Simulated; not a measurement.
Reactions of CH$_{5}$NOSSi (`N[SiH](O)C=S`).

Gas-phase electronic energies from the program, PBE0-D4/def2-TZVP geometries. CBS: MP2 limit from def2 TZ/QZ plus the TZ coupled-cluster correction, frozen cores. This one scheme is used for every species. Functionals use def2-TZVPP. def2 core potentials past Kr. For Ge, Sb outer-core shells are correlated without core-valence functions, which leaves a few kJ/mol of doubt a bond. Scalar relativity is left out up to krypton. One conformer a species, not always the lowest. Close contacts that the SMILES don't draw, and that count in the energies: H···Al 2.01 Å in `B[CH](B)[AlH2]`.

| reaction | PBE-D4 (kcal/mol) | CCSD(T)/CBS(def2) (kcal/mol) |
| --- | --- | --- |
| `N[SiH](O)C=S` + `N[SiH](O)O` → `N[Si@H](O)O[Si@@H](N)O` + `C=S` | -28.6 | -32.1 |
| `N[SiH](O)C=S` + `B[SiH2]B` → `N[SiH2]C=S` + `B[SiH2]BO` | -11.6 | -7.1 |
| `N[SiH](O)C=S` + `B[CH](B)[AlH2]` → `O[SiH2]C=S` + `B[CH]([AlH2])BN` | -16.7 | -13.2 |
| `N[SiH](O)C=S` + `[GeH3][SbH2]` → `N[SiH](O)[SbH2]` + `S=[CH][GeH3]` | 9.4 | 9.9 |
| `N[SiH](O)C=S` + `CCNC` → `C[SiH](N)O` + `CNCC=S` | -5.7 | -4.8 |
| `N[SiH](O)C=S` + H–F → `N[SiH](O)F` + `C=S` | -34.4 | -36.9 |
| `N[SiH](O)C=S` + `[NH2][GeH2][CH2]O` → `[NH2][GeH2][SiH](N)O` + `OCC=S` | -7.8 | -2.9 |
| `N[SiH](O)C=S` + H₂S → `N[SiH](O)S` + `C=S` | -14.5 | -14.3 |
| `N[SiH](O)C=S` + `C=N` → `C=N[SiH](N)O` + `C=S` | -9.5 | -10.8 |
| `N[SiH](O)C=S` + `N[SiH](N)F` → `N[Si@H](O)N[Si@@H](N)F` + `C=S` | -18.2 | -19.1 |

Largest T1 diagnostic: 0.016, for `C=S`.

Wall times of runs on species here (2 to 15 atoms): PBE-D4/def2-TZVPP single point (27 runs), 0.2 to 8 s each on 2 to 4 threads, plus one NVIDIA H100 GPU for 3 of the runs; PBE0-D4/def2-TZVP vibrational analysis (20 runs), 1.2 s to 3 min each on 2 to 4 threads. They ran on various AMD EPYC, Arm Neoverse and Intel Xeon processors (where recorded). Some hosts and some GPUs were shared, and the program was a development build.
